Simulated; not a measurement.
Reactions of CH7ClGeSi, SMILES `C[SiH2][GeH2][Cl]`.

Program: an electronic-structure code. Geometries: PBE0-D4/def2-TZVP. ΔE: electronic, gas phase. CBS: MP2 limit from def2 TZ/QZ plus the TZ coupled-cluster correction, frozen cores. This one scheme is used for every species. Functionals use def2-TZVPP. Triplets are unrestricted, without spin–orbit coupling. For Ge outer-core shells are correlated without core-valence functions, which leaves a few kJ/mol of doubt a bond. Scalar relativity is left out up to krypton. One conformer a species, not always the lowest.

```
                                                    reaction  ωB97X-V (kJ/mol)  ωB97M-V (kJ/mol)  HF/CBS(def2) (kJ/mol)
                `C[SiH2][GeH2][Cl]` → `C[SiH2]Cl` + `[GeH2]`               165               148                    124
`C[SiH2][GeH2][Cl]` → `[CH2]` (triplet) + `[SiH3][GeH2][Cl]`               488               483                    326
       `C[SiH2][GeH2][Cl]` + NH₃ → `C[SiH2]N` + `[Cl][GeH3]`               -26               -28                    -49
     `C[SiH2][GeH2][Cl]` + `BN` → `BN[SiH2]C` + `[Cl][GeH3]`               -22               -24                    -43
       `C[SiH2][GeH2][Cl]` + NH₃ → `N[SiH2][GeH2][Cl]` + CH₄               -47               -47                    -57
 `C[SiH2][GeH2][Cl]` + `C=CS` → `C=CS[SiH2]C` + `[Cl][GeH3]`               -39               -40                    -48
      `C[SiH2][GeH2][Cl]` + HCl → `Cl[SiH2][GeH2][Cl]` + CH₄               -94               -94                   -107
            `C[SiH2][GeH2][Cl]` + H₂ → `C[SiH2][GeH3]` + HCl                55                56                     49
        `C[SiH2][GeH2][Cl]` + H–F → `C[SiH2][GeH2][F]` + HCl                18                21                     13
      `C[SiH2][GeH2][Cl]` + BH₃ → `[BH2][GeH2][SiH2]C` + HCl                79                78                    103
```

Q: Give the CCSD(T)/CBS values in the same order. (Estimate.)

A: the program gave: 158, 479, -23, -23, -46, -39, -94, 54, 27, 70 kJ/mol.

Largest T1 diagnostic: 0.012, for `BN`.

Wall-clock times of runs on species here (2 to 13 atoms): PBE0-D4/def2-TZVPP single point (22 runs), 0.05 to 6.5 s each; B97M-V/def2-TZVPP single point (21 runs), 0.15 to 20 s each; wB97X-V/def2-TZVPP single point (22 runs), 0.15 to 19 s each; wB97M-V/def2-TZVPP single point (22 runs), 0.15 to 27 s each; PBE0-D4/def2-TZVP relaxation (22 runs), 0.15 to 75 s each; PBE0-D4/def2-TZVP vibrational analysis (21 runs), 0.15 s to 3.8 min each. They ran on 2 to 4 threads of various AMD EPYC, Arm Neoverse and Intel Xeon processors (where recorded). Some hosts were shared, and the program was a development build.
